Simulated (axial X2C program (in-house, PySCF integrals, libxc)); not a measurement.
# Ω levels of BkBr⁺ from open-shell CI on f8 s1

Calculated with an in-house all-electron X2C program for linear molecules (integrals from PySCF): two-component X2C with atomic mean-field Coulomb and Gaunt terms, basis Bk dyall-v3z, Br dyall-v3z (cores contracted in-house). Orbitals come from Hartree–Fock averaged over the configuration Bk f8 s1; CI then distributes these electrons over the f, s shells of Bk.

R = 2.579 Å (near the minimum of the configuration average).

Active spinors (ω > 0):

| shell | ω | ε (eV) | character |
| --- | --- | --- | --- |
| f | 5/2 | -14.21 | 100% Bk f |
| f | 3/2 | -14.13 | 100% Bk f |
| f | 1/2 | -14.03 | 99% Bk f |
| f | 7/2 | -12.81 | 100% Bk f |
| f | 5/2 | -12.74 | 100% Bk f |
| f | 3/2 | -12.66 | 99% Bk f |
| f | 1/2 | -12.60 | 99% Bk f |
| s | 1/2 | -8.70 | 73% Bk s, 18% Bk d, 6% Bk p |

Lowest levels of this model:

```tsv
Ω	energy (cm⁻¹)	g∥	configuration
13/2	0	19.62	100% f8 s1
11/2	219	16.47	100% f8 s1
9/2	472	13.29	100% f8 s1
7/2	741	10.14	100% f8 s1
5/2	1000	7.07	100% f8 s1
3/2	1214	4.13	100% f8 s1
1/2	1339	1.35	100% f8 s1
11/2	3400	16.39	100% f8 s1
9/2	3736	13.12	100% f8 s1
7/2	3960	10.00	100% f8 s1
5/2	4086	7.04	100% f8 s1
3/2	4132	4.20	100% f8 s1
1/2	4133	1.40	100% f8 s1
9/2	5611	13.52	100% f8 s1
1/2	5703	1.51	100% f8 s1
7/2	5712	9.98	100% f8 s1
3/2	5756	4.28	100% f8 s1
5/2	5779	6.87	100% f8 s1
11/2	5843	16.14	100% f8 s1
9/2	6298	13.89	100% f8 s1
7/2	6492	10.76	100% f8 s1
5/2	6594	7.72	100% f8 s1
3/2	6637	4.69	100% f8 s1
1/2	6656	1.56	100% f8 s1
```

g∥ is the magnitude of 2⟨Lz + ge Sz⟩ for the +Ω component.

(1) From Ω and g∥ of the lowest level, whose 2⟨Lz + ge Sz⟩ is positive, find ⟨Sz⟩ and ⟨Lz⟩ (ge = 2.0023).

Occupations of the active spinors in the lowest level by ω, shell by shell in order of energy: -7/2: 0.00; -5/2: 0.95 0.05; -3/2: 0.88 0.12; -1/2: 0.78 0.22 0.00; 1/2: 0.62 0.38 1.00; 3/2: 0.47 0.53; 5/2: 1.00 1.00; 7/2: 1.00. The leading determinant has weight 0.21 among 325.

This point took 4.5 s on 1 thread of Arm Neoverse V1, with other jobs on the host.

There is no dynamic correlation: spin–orbit spacings and, for f shells, spacings inside one term are the most reliable numbers, splittings between terms come out too wide, and energies between configurations are not reliable, so the lowest level need not be the ground state of the molecule. At most 4 roots were kept for each Ω > 0 (twice that for Ω = 0) within 2.2 eV of the lowest, so higher up levels can be missing between those listed; levels with Ω > 0 are doubly degenerate and listed once, Ω = 0 levels singly.

Answers

(1) Ω = ⟨Lz⟩ + ⟨Sz⟩ = 13/2 and ⟨Lz⟩ + ge⟨Sz⟩ = 9.810, so ⟨Sz⟩ = 3.30 and ⟨Lz⟩ = 3.20.
